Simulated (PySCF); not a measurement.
H₂Al₂F₄O₂, singlet, at a GFN2-xTB geometry (such geometries of metal compounds can be far from the true shape). Base run: BLYP/STO-3G (PySCF).

Input for PySCF:
```python
from pyscf import gto, scf, dft

mol = gto.M(
    atom='''
Al    1.321330    0.151551   -0.004336
Al   -1.321330   -0.151551    0.004336
O    -0.139225    1.213896    0.001075
H    -0.248175    2.163820    0.001916
F     2.102528    0.239878    1.431257
F     2.092924    0.241323   -1.445024
O     0.139225   -1.213896   -0.001075
H     0.248175   -2.163820   -0.001916
F    -2.092924   -0.241323    1.445024
F    -2.102528   -0.239878   -1.431257
''',
    basis='sto-3g',
    charge=0,
    spin=0,
    verbose=4,
)

mf = dft.RKS(mol)
mf.xc = 'blyp'
mf.kernel()
mf.analyze()
```

The base run was repeated with changes; each row names its change, and settings that it needs were set with it.

```tsv
change	ΔE vs base (µEh)	fitting functions
base	0.0	-
auxbasis = def2-universal-jkfit	-3827	754
auxbasis = cc-pvdz-jkfit	-972	690
auxbasis = cc-pvtz-ri	-6925	790
auxbasis = autoaux	-1886	608
auxbasis = even-tempered beta=2.0	-2073	464
auxbasis = cc-pvqz-jkfit	-849	1034
auxbasis = even-tempered beta=1.6	-1658	662
auxbasis = cc-pvtz-jkfit	-940	776
auxbasis = def2-tzvp-ri	-8125	712
```

A fitting set is made for a task (jfit for Coulomb, jkfit for Coulomb and exchange, ri for correlation) and for a family of orbital bases.
